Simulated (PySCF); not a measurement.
Heteronuclear NMR

Atom-mapped SMILES (the numbers label the heavy atoms): `[CH3:1][N:2](/[CH:3]=[CH:4]\[F:5])[CH:6]1[CH2:7][CH2:8][CH2:9]1`. Hydrogens are named by the atom that carries them. Ha(C7), Ha(C8), Ha(C9) are cis to N2 on the ring; Hb(C7), Hb(C8), Hb(C9) are trans to N2 on the ring.

Theoretical values (PySCF): geometry: GFN2-xTB, GIAO PBE0/pcSseg-1 shieldings. No solvent model, fast rotation and ring inversion assumed for equivalent nuclei, one conformer, non-relativistic.

Question: Predict the ¹⁹F NMR data.

Answer: 
```csv
atoms,environment,σ (ppm),δ (ppm)
F5,vinylic fluorine,365.1,-183.5
```

Shieldings were converted by a linear fit to measured shifts: ¹⁹F (scatter 6.0 ppm rms, 7.0 ppm with the 5 outliers that the fit left out vs CFCl3, solution or neat liquid, with a term for F on sp3 carbon). Occasional misses reach two or three times the rms, and more in compound classes unlike the fitted ones.

On a 600 MHz spectrometer ¹⁹F resonates near 564.6 MHz, so 1 ppm is 564.6 Hz.

Question: Predict the ¹⁵N NMR data.

Answer: 
| atoms | environment | σ (ppm) | δ (ppm) |
| --- | --- | --- | --- |
| N2 | enamine nitrogen | 184.7 | -318.3 |

Shieldings were converted by a linear fit to measured shifts: ¹⁵N (scatter 6.3 ppm rms vs CH3NO2, solution or neat liquid). A few per cent of atoms miss by over 2 rms, more outside the fitted compound classes.

On a 300 MHz spectrometer ¹⁵N resonates near 30.4 MHz, so 1 ppm is 30.4 Hz.

The PBE0/pcSseg-1 NMR shielding run behind this (21 atoms in its input) took 3.1 min of wall time on one thread of Intel Xeon at 2.5 GHz, with a peak memory of 1 GiB. The host was shared with other jobs, which can slow a run.
